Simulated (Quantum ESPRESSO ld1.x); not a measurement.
Th9+, configuration [Hg] 6p1.

Calculated with ld1.x of Quantum ESPRESSO 7.5: Dirac Kohn-Sham, PW91, spin-unpolarised, spherical densities, point nucleus; open shells fill j = l - 1/2 first.

Energy parts (Ry):
total: -53041.26
kinetic: 64347.32
electron-nucleus: -135642.70
Hartree: 19170.22
exchange-correlation: -916.09

Orbitals (lengths in bohr, moments of r in powers of bohr):
| orbital | occ. | eigenvalue (Ry) | <r^2> |
|---|---|---|---|
| 1s1/2 | 2 | -8080.36 | 0.0002780 |
| 2s1/2 | 2 | -1503.44 | 0.004112 |
| 2p1/2 | 2 | -1448.71 | 0.002848 |
| 2p3/2 | 4 | -1196.18 | 0.004017 |
| 3s1/2 | 2 | -382.889 | 0.02660 |
| 3p1/2 | 2 | -358.098 | 0.02396 |
| 3p3/2 | 4 | -300.253 | 0.03012 |
| 3d3/2 | 4 | -260.798 | 0.02267 |
| 3d5/2 | 6 | -248.935 | 0.02432 |
| 4s1/2 | 2 | -102.382 | 0.1241 |
| 4p1/2 | 2 | -91.3027 | 0.1242 |
| 4p3/2 | 4 | -76.3845 | 0.1524 |
| 4d3/2 | 4 | -58.6800 | 0.1528 |
| 4d5/2 | 6 | -55.9213 | 0.1619 |
| 4f5/2 | 6 | -32.7000 | 0.1584 |
| 4f7/2 | 8 | -31.9959 | 0.1630 |
| 5s1/2 | 2 | -28.8106 | 0.5413 |
| 5p1/2 | 2 | -24.5836 | 0.5912 |
| 5p3/2 | 4 | -21.1287 | 0.7223 |
| 5d3/2 | 4 | -14.9141 | 0.9132 |
| 5d5/2 | 6 | -14.3932 | 0.9654 |
| 6s1/2 | 2 | -10.7397 | 2.250 |
| 6p1/2 | 1 | -9.33205 | 2.608 |
| 6p3/2 | 0 | -8.50810 | 3.088 |
| 5f5/2 | 0 | -7.81292 | 1.762 |
| 5f7/2 | 0 | -7.73888 | 1.804 |
| 6d3/2 | 0 | -6.52158 | 4.255 |
| 6d5/2 | 0 | -6.39784 | 4.424 |
| 7s1/2 | 0 | -5.65168 | 7.009 |
| 7p1/2 | 0 | -5.05900 | 8.002 |
| 7p3/2 | 0 | -4.72499 | 9.014 |

The highest occupied level is 6p1/2 at -126.97 eV. Summed over all electrons, <r^2> = 27.14 bohr^2, which gives a Langevin (diamagnetic) susceptibility term of -21.5 x 10^-6 cm^3/mol.

The calculation behind this took 1.1 s (wall time) on one thread (processor not recorded).
